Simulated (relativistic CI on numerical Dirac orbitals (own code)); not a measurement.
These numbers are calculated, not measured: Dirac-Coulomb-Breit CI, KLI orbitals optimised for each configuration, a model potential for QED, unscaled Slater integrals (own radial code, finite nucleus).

The strongest absorption lines from the ground level of an ion, among the configurations computed and to levels below about 3090 eV (vacuum wavelength in nm, gf): 0.69441 (0.12), 0.92294 (0.71), 0.94735 (0.019), 1.0118 (0.62), 1.0968 (0.56), 2.6759 (3.5), 3.3084 (0.45), 3.8390 (0.0013).

(1) Which ion is it?
A. Db⁵⁹⁺
B. Ds⁶⁴⁺
C. Fm⁵⁴⁺
D. Fm⁵²⁺

## Answers

(1) C. Fm⁵⁴⁺ has 46 electrons and the ground level 4s2 4p6 4d10 1S_0; the strongest line goes to 4s2 4p6 4d9 4f 1P°_1. The pattern of lines fixes the number of electrons, and along that sequence the line energies rise steadily with the charge (about as its square where n changes within one kind of shell, about linearly where n is kept but much faster in heavy ions where fine structure, which grows about as Z⁴, sets the gap, and irregularly where shells cross), which fixes Z. Configurations outside the model, such as inner-shell arrays, can give stronger lines. At this charge energies of transitions that change n are usually good to better than 1 %, and those within a shell (Δn = 0) to a few per cent.

LS names give the leading component of a level, which can be under half, so a name can repeat, a term be missing and a line seem to break the LS rules.

Cost: the calculation behind this took 2.3 s of wall time on one thread of Intel Xeon Platinum 8375C (Ice Lake). The host was shared with other jobs.
